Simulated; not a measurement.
The americium ion Am4+, 91 electrons, occupied as [Rn] 5f5. All-electron calculation, scalar-relativistic Kohn-Sham, BP86, spin-polarised, spherical densities, point nucleus; open shells are filled with parallel spins first (spin-orbit coupling, left out, can overturn this in heavy ions). Program: a radial shooting solver on a logarithmic mesh with Libxc functionals.

Unscreened Slater integrals over Kohn-Sham orbitals (eV). They are taken over the spin-up orbitals. Empty in this configuration: 6d.

integral     value
F0(5f,5f)   20.964
F2(5f,5f)   10.536
F4(5f,5f)   6.9029
F6(5f,5f)   5.0742
F0(5f,6p)   16.936
F2(5f,6p)   7.6567
G2(5f,6p)   4.9936
G4(5f,6p)   3.7311
F0(5f,6s)   19.207
G3(5f,6s)   6.1257
F0(5f,5d)   24.256
F2(5f,5d)   11.634
F4(5f,5d)   7.5237
G1(5f,5d)   13.866
G3(5f,5d)   8.5849
G5(5f,5d)   6.1331
F0(5f,6d)   13.407
F2(5f,6d)   4.8165
F4(5f,6d)   2.6407
G1(5f,6d)   2.5737
G3(5f,6d)   2.0542
G5(5f,6d)   1.5871
F0(6p,6p)   15.082
F2(6p,6p)   8.3070
F0(6p,6s)   16.344
G1(6p,6s)   10.236
F0(6p,5d)   18.285
F2(6p,5d)   6.2398
G1(6p,5d)   1.8271
G3(6p,5d)   1.7625
F0(6p,6d)   12.569
F2(6p,6d)   6.3020
G1(6p,6d)   7.0081
G3(6p,6d)   4.4606
F0(6s,6s)   18.181
F0(6s,5d)   21.322
G2(6s,5d)   3.7230
F0(6s,6d)   13.149
G2(6s,6d)   3.6112
F0(5d,5d)   29.793
F2(5d,5d)   15.798
F4(5d,5d)   10.778
F0(5d,6d)   14.047
F2(5d,6d)   3.4573
F4(5d,6d)   1.5391
G0(5d,6d)  0.64039
G2(5d,6d)  0.84166
G4(5d,6d)  0.72625
F0(6d,6d)   11.156
F2(6d,6d)   6.0992
F4(6d,6d)   4.1496

Derived for the open shells (J is the average intra-shell exchange parameter used in DFT+U). 5f: F4/F2 = 0.655, F6/F2 = 0.482, J = (286 F2 + 195 F4 + 250 F6)/6435 = 0.8746 eV.

The calculation behind this took 0.66 s on one thread (processor not recorded).
